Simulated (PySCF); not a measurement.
HOMO–LUMO gap of the Kohn–Sham levels of molecules with a metal or metalloid centre, at PBE and at PBE0.

Values in eV, from PySCF. Where two bases are given, the first is that of PBE. PBE0 is a level with its own limits.

```csv
system,basis,PBE,PBE0,PBE − PBE0
[CH3][Al]([CH3])[Si](F)(F)F singlet,def2-TZVP,4.12,6.13,-2.01
Ge(OH)2(SMe)2 singlet,def2-TZVP,4.14,6.34,-2.20
In(F)(iPr)2 singlet,def2-SVP,3.37,5.13,-1.76
[Cl][Ge]([Cl])([Cl])[O][SiH2][O][GeH3] singlet,def2-TZVP,4.31,6.74,-2.43
C[SiH2]c1ccc(B(O)O)cc1 singlet,def2-SVP,4.49,6.32,-1.83
Si(Cl)(Me)2(Vi) singlet,def2-TZVP,5.20,7.35,-2.14
Ge(F)(Br)(Me)2 singlet,def2-TZVP,5.99,8.26,-2.27
Sn(Cl)(Br)(Et)2 singlet,def2-SVP,4.19,6.22,-2.03
Si(H)(Vi)(OH)(OMe) singlet,def2-TZVP,5.01,7.49,-2.48
C[SiH2]CC[SiH2]F singlet,def2-SVP,6.66,8.89,-2.22
Ga(All)(F)2 singlet,def2-TZVP,4.50,6.53,-2.03
Ge(H)2(OH)(OMe) singlet,def2-TZVP,5.85,8.30,-2.45
Al(H)2(Vi) singlet,def2-TZVP,4.30,6.42,-2.12
Si(OH)(OMe) singlet,def2-TZVP,3.97,5.94,-1.98
Ga(H)(Br)2 singlet,def2-TZVP,4.61,6.63,-2.02
Al(F)(Me)(Et) singlet,def2-TZVP,5.17,7.22,-2.05
Be(SH)(SiH3) singlet,def2-TZVP,4.39,6.38,-1.98
Si(H)(Br)2(Et) singlet,def2-TZVP,5.86,8.02,-2.17
F[SiH](F)[SiH2][Si](Cl)(Cl)Cl singlet,def2-TZVP,5.19,7.20,-2.01
Si(CCH)2(Me)2 singlet,def2-TZVP,5.64,7.78,-2.14
Ga(CF3)2(H) singlet,def2-TZVP,3.96,6.26,-2.30
Si(F)(OH) singlet,def2-TZVP,4.20,6.21,-2.01
Al(Cl)2(Ph) singlet,def2-TZVP,4.30,6.05,-1.75
B(GeH3)2(Me) singlet,def2-TZVP,3.23,5.24,-2.01
```

Problem. What do these rows say about the size and sign of the difference from PBE0?

Solution. The mean difference from PBE0 is -2.10 eV (median -2.04) and the mean absolute one 2.10 eV (median 2.04); PBE lies above in 0 and below in 24 of 24 cases. It is closest for Al(Cl)2(Ph) singlet (-1.75), In(F)(iPr)2 singlet (-1.76), C[SiH2]c1ccc(B(O)O)cc1 singlet (-1.83) and furthest off for Si(H)(Vi)(OH)(OMe) singlet (-2.48), Ge(H)2(OH)(OMe) singlet (-2.45), [Cl][Ge]([Cl])([Cl])[O][SiH2][O][GeH3] singlet (-2.43).
